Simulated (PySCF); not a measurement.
C3H12AsGa, triplet, geometry from GFN2-xTB (such geometries of metal compounds can be far from the true shape) (a higher spin typed on purpose: for a closed-shell molecule this is an excited state); HF/3-21G (PySCF).

The PySCF input:
```python
from pyscf import gto, scf

mol = gto.Mole()
mol.atom = '''
    Ga   -1.597140    0.787028    1.276204
    C    -0.254839    2.153222    0.011611
    H     0.547250    1.535175   -0.378728
    H     0.094253    2.826362    0.789144
    H    -0.799018    2.674790   -0.764989
    C    -0.223931   -0.512953    2.273815
    H     0.355938    0.022092    3.027323
    H     0.457871   -0.890523    1.505564
    H    -0.717302   -1.357883    2.755962
    C    -1.873823   -0.115106   -0.811475
    H    -2.417192    0.550083   -1.471139
    H    -2.461063   -0.988720   -0.542597
    H    -0.900605   -0.391229   -1.205744
    As    1.928435   -1.002453   -1.387136
    H     1.511815   -0.542229   -2.749488
    H     1.175212   -2.274335   -1.607641
    H     3.141387   -1.631489   -1.988213
'''
mol.basis = '3-21g'
mol.charge = 0
mol.spin = 2
mol.verbose = 4
mol.build()

mf = scf.UHF(mol)
mf.kernel()
```

It wrote (shortened):

```
PySCF version 2.14.0

[INPUT] verbose = 4
[INPUT] num. atoms = 17
[INPUT] num. electrons = 94
[INPUT] charge = 0
[INPUT] spin (= nelec alpha-beta = 2S) = 2
[INPUT] symmetry False subgroup None
[INPUT] Mole.unit = angstrom
[INPUT] Symbol           X                Y                Z      unit          X                Y                Z       unit  Magmom
[INPUT]  1 Ga    -1.597140000000   0.787028000000   1.276204000000 AA   -3.018157182588   1.487267372364   2.411676039074 Bohr   0.0
[INPUT]  2 C     -0.254839000000   2.153222000000   0.011611000000 AA   -0.481575915858   4.068999865388   0.021941610032 Bohr   0.0
[INPUT]  3 H      0.547250000000   1.535175000000  -0.378728000000 AA    1.034152621668   2.901060303279  -0.715692195704 Bohr   0.0
[INPUT]  4 H      0.094253000000   2.826362000000   0.789144000000 AA    0.178112356419   5.341050108878   1.491266032844 Bohr   0.0
[INPUT]  5 H     -0.799018000000   2.674790000000  -0.764989000000 AA   -1.509925188598   5.054620540725  -1.445619698305 Bohr   0.0
[INPUT]  6 C     -0.223931000000  -0.512953000000   2.273815000000 AA   -0.423168260800  -0.969340684774   4.296887607928 Bohr   0.0
[INPUT]  7 H      0.355938000000   0.022092000000   3.027323000000 AA    0.672625337325   0.041747829544   5.720811360597 Bohr   0.0
[INPUT]  8 H      0.457871000000  -0.890523000000   1.505564000000 AA    0.865250790381  -1.682844577626   2.845103623005 Bohr   0.0
[INPUT]  9 H     -0.717302000000  -1.357883000000   2.755962000000 AA   -1.355504328603  -2.566026979203   5.208013389709 Bohr   0.0
[INPUT] 10 C     -1.873823000000  -0.115106000000  -0.811475000000 AA   -3.541012275911  -0.217518815294  -1.533465506931 Bohr   0.0
[INPUT] 11 H     -2.417192000000   0.550083000000  -1.471139000000 AA   -4.567830870490   1.039506215779  -2.780049801167 Bohr   0.0
[INPUT] 12 H     -2.461063000000  -0.988720000000  -0.542597000000 AA   -4.650735045300  -1.868410013880  -1.025359726011 Bohr   0.0
[INPUT] 13 H     -0.900605000000  -0.391229000000  -1.205744000000 AA   -1.701896796414  -0.739315661987  -2.278525936338 Bohr   0.0
[INPUT] 14 As     1.928435000000  -1.002453000000  -1.387136000000 AA    3.644213999026  -1.894361622749  -2.621307137525 Bohr   0.0
[INPUT] 15 H      1.511815000000  -0.542229000000  -2.749488000000 AA    2.856916301009  -1.024664306797  -5.195779302778 Bohr   0.0
[INPUT] 16 H      1.175212000000  -2.274335000000  -1.607641000000 AA    2.220828818302  -4.297870265513  -3.038001196622 Bohr   0.0
[INPUT] 17 H      3.141387000000  -1.631489000000  -1.988213000000 AA    5.936361081269  -3.083067385241  -3.757178047300 Bohr   0.0

nuclear repulsion = 534.768721774437
number of shells = 59
number of NR pGTOs = 189
number of NR cGTOs = 95
basis = 3-21g
ecp = {}

******** <class 'pyscf.scf.uhf.UHF'> ********
method = UHF
initial guess = minao
damping factor = 0
level_shift factor = 0
DIIS = <class 'pyscf.scf.diis.CDIIS'>
diis_start_cycle = 1
diis_space = 8
diis_damp = 0
SCF conv_tol = 1e-09
SCF conv_tol_grad = None
SCF max_cycles = 50
direct_scf = True
direct_scf_tol = 1e-13
number electrons alpha = 48  beta = 46
Set gradient conv threshold to 3.16228e-05
init E= -4252.75839034635

cycle= 1 E= -4256.981421437  delta_E= -4.22  |g|= 0.25  |ddm|= 2.28
cycle= 2 E= -4257.04464902811  delta_E= -0.0632  |g|= 0.0783  |ddm|= 0.438
cycle= 3 E= -4257.05230219922  delta_E= -0.00765  |g|= 0.0341  |ddm|= 0.169
cycle= 4 E= -4257.05404782619  delta_E= -0.00175  |g|= 0.0147  |ddm|= 0.0759
cycle= 5 E= -4257.05454429063  delta_E= -0.000496  |g|= 0.00809  |ddm|= 0.0407
cycle= 6 E= -4257.0547532153  delta_E= -0.000209  |g|= 0.00383  |ddm|= 0.0307
cycle= 7 E= -4257.05481204506  delta_E= -5.88e-05  |g|= 0.00168  |ddm|= 0.0181
cycle= 8 E= -4257.05482353097  delta_E= -1.15e-05  |g|= 0.000836  |ddm|= 0.00782
cycle= 9 E= -4257.05482694162  delta_E= -3.41e-06  |g|= 0.000504  |ddm|= 0.00398
cycle= 10 E= -4257.05482870827  delta_E= -1.77e-06  |g|= 0.000332  |ddm|= 0.00302
cycle= 11 E= -4257.05482974777  delta_E= -1.04e-06  |g|= 0.000223  |ddm|= 0.00248
cycle= 12 E= -4257.05483033277  delta_E= -5.85e-07  |g|= 0.000167  |ddm|= 0.00194
cycle= 13 E= -4257.05483066983  delta_E= -3.37e-07  |g|= 9.88e-05  |ddm|= 0.00175
cycle= 14 E= -4257.05483080833  delta_E= -1.39e-07  |g|= 4.94e-05  |ddm|= 0.00138
cycle= 15 E= -4257.05483083324  delta_E= -2.49e-08  |g|= 1.9e-05  |ddm|= 0.000703
cycle= 16 E= -4257.05483083476  delta_E= -1.53e-09  |g|= 9.76e-06  |ddm|= 0.000132
cycle= 17 E= -4257.05483083505  delta_E= -2.86e-10  |g|= 5.42e-06  |ddm|= 4.62e-05
Extra cycle  E= -4257.0548308351  delta_E= -5.64e-11  |g|= 3.65e-06  |ddm|= 1.12e-05
converged SCF energy = -4257.0548308351  <S^2> = 2.0541328  2S+1 = 3.035874
```
